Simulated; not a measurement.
Species: BeSiOH$_{4}$, charge 0, singlet. BeSiOH4 (SMILES [OH][Be][SiH3]).
B3LYP-D3(BJ)/def2-TZVP minimum from the program:
```xyz
7

Be     0.6732    -0.0227    -0.5083
O      1.7740    -0.1248    -1.3732
H      2.5083     0.4119    -1.6551
Si    -1.0619     0.0370     0.8036
H     -1.9467    -1.1443     0.6157
H     -1.9013     1.2427     0.5662
H     -0.6784     0.0611     2.2411
```

Total energies in hartree. UHF or UKS for unpaired electrons; spin-orbit terms are left out. Correlated methods leave the cores frozen. No relativity. For partners of very few electrons the exact lower level stands in for a higher one. The restricted determinant of Be ([Be], singlet) is unstable towards broken spin symmetry in at least one set run.

```tsv
species	HF/def2-TZVPP	CCSD(T)/def2-TZVPP	HF/def2-QZVPP	CCSD(T)/def2-QZVPP	CCSDT(Q)/def2-TZVPP
1: BeSiOH4 (SMILES [OH][Be][SiH3])	-380.86272	-381.32224	-380.87949	-381.37155	-381.32394
2: Be (singlet)	-14.57258	-14.61767	-14.57300	-14.61856	-14.61767
3: O (triplet)	-74.81563	-74.97674	-74.81863	-74.99407	-74.97712
4: H (doublet)	-0.49981	-0.49981	-0.49998	-0.49998	-0.49981
5: Si (triplet)	-288.85084	-288.92770	-288.85873	-288.93839	-288.92853
```

Q: Work out the atomisation energy (electronic, to ground-state atoms) in kcal/mol: take Hartree-Fock from def2-QZVPP, extrapolate the CCSD(T) correlation energy as X^-3 (X = 3, 4), and add CCSDT(Q) - CCSD(T) in def2-TZVPP. 1 hartree = 627.51 kcal/mol.

A: 
Species 1: correlation (64·(-0.49206) - 27·(-0.45952))/37 = -0.51581; step -0.00170; E1 = -380.87949 + (-0.51581) + (-0.00170) = -381.39700
Species 2: correlation (64·(-0.04556) - 27·(-0.04509))/37 = -0.04590; step +0.00000; E2 = -14.57300 + (-0.04590) + (+0.00000) = -14.61890
Species 3: correlation (64·(-0.17544) - 27·(-0.16111))/37 = -0.18590; step -0.00038; E3 = -74.81863 + (-0.18590) + (-0.00038) = -75.00491
Species 4: correlation (64·(0.00000) - 27·(0.00000))/37 = 0.00000; step +0.00000; E4 = -0.49998 + (0.00000) + (+0.00000) = -0.49998
Species 5: correlation (64·(-0.07966) - 27·(-0.07686))/37 = -0.08170; step -0.00083; E5 = -288.85873 + (-0.08170) + (-0.00083) = -288.94126
-1·E1 +1·E2 +1·E3 +4·E4 +1·E5 = 0.83201 hartree = 522.1 kcal/mol.
